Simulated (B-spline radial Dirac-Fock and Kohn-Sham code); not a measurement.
Calculated with a radial finite-basis atomic code, using ΔSCF Dirac-Fock with Breit, self-energy and vacuum polarisation, finite nucleus, configuration average. Free neutral atoms.

Q: Order these X-ray lines by photon energy, lowest first.
A. Po Kβ1
B. Ac Kα1
C. Np Kα2
D. Tm Kβ3
E. No Kα1
F. Au Kβ2''

A: D (57294.9 eV), F (80070.8 eV), A (89796.0 eV), B (90881.4 eV), C (97063.3 eV), E (127349.7 eV).
